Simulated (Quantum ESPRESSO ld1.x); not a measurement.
Question: The aim is the radium ion Ra2+ in [Rn]. What will ld1.x (Quantum ESPRESSO 7.5) do with this input?

```
 &input
    zed=88.0,
    iswitch=1,
    rel=2,
    dft='PW',
    config='[Rn]',
    verbosity='high',
    relpert=.true.,
    prefix='ld1',
    max_out_wfc=37,
    file_charge='ld1.rho',
 /
```

Answer: Refused. The program stops in ld1_readin with "perturbative SO-splitting for AE calculations with rel=0 only": the perturbative correction needs rel = 0.

Output (excerpt):

```
     Program LD1 v.7.5 starts

 %%%%%%%%%%%%%%%%%%%%%%%%%%%%%%%%%%%%%%%%%%%%%%%%%%%%%%%%%%%%%%%%%%%%%%%%%%%%%%
     Error in routine ld1_readin (1):
     perturbative SO-splitting for AE calculations with rel=0 only
 %%%%%%%%%%%%%%%%%%%%%%%%%%%%%%%%%%%%%%%%%%%%%%%%%%%%%%%%%%%%%%%%%%%%%%%%%%%%%%

     stopping ...
```

Run on one thread of a shared host, so times are rough (Intel(R) Xeon(R) Processor @ 2.60GHz): 0.48 s of CPU time, 0.52 s wall.
